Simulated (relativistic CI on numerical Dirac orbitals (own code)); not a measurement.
Slater and spin-orbit integrals, Lr⁷⁵⁺

Computed by Dirac-Coulomb-Breit CI, separate exchange-only KLI orbitals for each configuration, model QED, unscaled Slater integrals (own radial code, finite nucleus).

Slater integrals F^k, G^k are unscaled and averaged over j, outside the closed core [Ne]; ζ comes from projecting the Hamiltonian with its Breit term on Σ l·s of the shell.

- 3s²3p⁶3d⁹4s: ζ(3d) = 1.0346e+06, G^2(3d,4s) = 104830 cm⁻¹; <r>(3d) = 0.1155, <r^2>(3d) = 0.01548, <r>(4s) = 0.2373, <r^2>(4s) = 0.0637 (bohr units).
- 3s²3p⁶3d⁹4p: ζ(3d) = 1.0349e+06, F^2(3d,4p) = 303490, G^1(3d,4p) = 97281, G^3(3d,4p) = 99378, ζ(4p) = 3.2939e+06 cm⁻¹; <r>(3d) = 0.1155, <r^2>(3d) = 0.01548, <r>(4p) = 0.2489, <r^2>(4p) = 0.07073 (bohr units).
- 3s²3p⁶3d⁹4d: ζ(3d) = 1.0346e+06, F^2(3d,4d) = 321680, F^4(3d,4d) = 166370, G^0(3d,4d) = 99176, G^2(3d,4d) = 129730, G^4(3d,4d) = 103460, ζ(4d) = 382830 cm⁻¹; <r>(3d) = 0.1155, <r^2>(3d) = 0.01549, <r>(4d) = 0.2469, <r^2>(4d) = 0.06999 (bohr units).

Averages of the first 10 configurations, taken without configuration mixing, which lowers the lowest level and can move excited configurations by several eV; other configurations of the list can lie among them:

```json
{"Configuration": "3s²3p⁶3d¹⁰", "Parity": "even", "States": "1", "Average energy above the lowest level (eV)": "0.7"}
{"Configuration": "3s²3p⁶3d⁹4s", "Parity": "even", "States": "20", "Average energy above the lowest level (eV)": "3540.0"}
{"Configuration": "3s²3p⁶3d⁹4p", "Parity": "odd", "States": "60", "Average energy above the lowest level (eV)": "4126.5"}
{"Configuration": "3s²3p⁶3d⁹4d", "Parity": "even", "States": "100", "Average energy above the lowest level (eV)": "4647.9"}
{"Configuration": "3s²3p⁵3d¹⁰4s", "Parity": "odd", "States": "12", "Average energy above the lowest level (eV)": "4908.7"}
{"Configuration": "3s²3p⁶3d⁹4f", "Parity": "odd", "States": "140", "Average energy above the lowest level (eV)": "4967.0"}
{"Configuration": "3s²3p⁶3d⁸4s²", "Parity": "even", "States": "45", "Average energy above the lowest level (eV)": "7133.3"}
{"Configuration": "3s²3p⁵3d¹⁰4p", "Parity": "even", "States": "36", "Average energy above the lowest level (eV)": "5495.7"}
{"Configuration": "3s²3p⁶3d⁸4s4p", "Parity": "odd", "States": "540", "Average energy above the lowest level (eV)": "7710.5"}
{"Configuration": "3s²3p⁵3d¹⁰4d", "Parity": "odd", "States": "60", "Average energy above the lowest level (eV)": "6015.9"}
```

The run behind this took 1.1 s of wall time on one thread (processor not recorded).
